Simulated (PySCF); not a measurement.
CH3BrOSe, SMILES [Se](Br)OC. Atoms are numbered in the order given.

```xyz
7

Se    -0.0271    -0.4584     0.8952
Br     0.7973     1.1053    -0.6362
O     -0.8721    -1.5993    -0.1749
C     -2.1137    -1.1764    -0.7016
H     -1.9777    -0.3519    -1.4220
H     -2.5360    -2.0443    -1.2286
H     -2.8098    -0.8514     0.0897
```
Charge 0, spin multiplicity 1.

Geometry: PBE0-D3(BJ)/def2-SVP. The structure was generated by enumeration, and PubChem lists no compound with its InChIKey, so it may never have been made. Other conformers were not sampled.

These are PBE/def2-TZVP run with PySCF values and carry that method's errors.

Atomic charges (e):

| atom | meta-Löwdin | Mulliken |
|---|---|---|
| Se1 | 0.40 | (withheld) |
| Br2 | -0.16 | (withheld) |
| O3 | -0.46 | (withheld) |
| C4 | -0.15 | -0.21 |
| H5 | 0.12 | 0.13 |
| H6 | 0.14 | 0.14 |
| H7 | 0.11 | 0.12 |

**Question.** Fill in the missing entries. (The exact figures need the calculation; the answer reports its results.)

**Answer.** 
- Se1, Mulliken: 0.23
- Br2, Mulliken: -0.16
- O3, Mulliken: -0.26

Computed Mayer and Wiberg (Löwdin basis) orders of the bonds:
| bond | Mayer | Wiberg |
|---|---|---|
| Se1–Br2 | 1.08 | 1.67 |
| Se1–O3 | 1.07 | 1.58 |
| O3–C4 | 0.97 | 1.57 |
| C4–H5 | 0.96 | 0.94 |
| C4–H6 | 0.95 | 0.93 |
| C4–H7 | 0.96 | 0.94 |
